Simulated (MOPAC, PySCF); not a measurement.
C$_{2}$H$_{3}$NSi, SMILES `[C-]#[N+][Si]C` (lower singlet), neutral singlet in the gas phase. This singlet lies 1.53 eV below the relaxed triplet at the level frozen-core CCSD(T)/cc-pVTZ // B3LYP-D3(BJ)/def2-TZVP (unnamed code).

Cartesian coordinates (Å):
```xyz
7

C      2.7235     0.5322     0.0544
N      1.7248    -0.0698     0.2113
Si     0.3945    -1.1976     0.5269
C     -1.0066    -0.0101     0.0813
H     -0.9592     0.8809     0.7174
H     -1.9874    -0.4739     0.1915
H     -0.8897     0.3384    -0.9509
```
Charge 0, multiplicity 1.

All levels are single points at this geometry (B3LYP-D3(BJ)/def2-TZVP); Pople sets use spherical d functions. Orbital energies aren't observables, and empty levels follow the basis.

PM3 in MOPAC gives gap (eV) = 6.23.

Q: Estimate the gap (eV) from each of these levels: B3LYP-D3(BJ)/def2-TZVP in PySCF; PBE-D3(BJ)/def2-TZVP in PySCF; BP86/6-31G* in PySCF; SVWN5/6-31G* in PySCF; HF/6-31G* in PySCF; HF/STO-3G in PySCF; AM1 in MOPAC; PM7 in MOPAC.

A: 
```tsv
level	gap (eV)
B3LYP-D3(BJ)/def2-TZVP in PySCF	3.71
PBE-D3(BJ)/def2-TZVP in PySCF	2.15
BP86/6-31G* in PySCF	2.11
SVWN5/6-31G* in PySCF	2.00
HF/6-31G* in PySCF	9.77
HF/STO-3G in PySCF	11.99
AM1 in MOPAC	6.88
PM7 in MOPAC	9.06
```
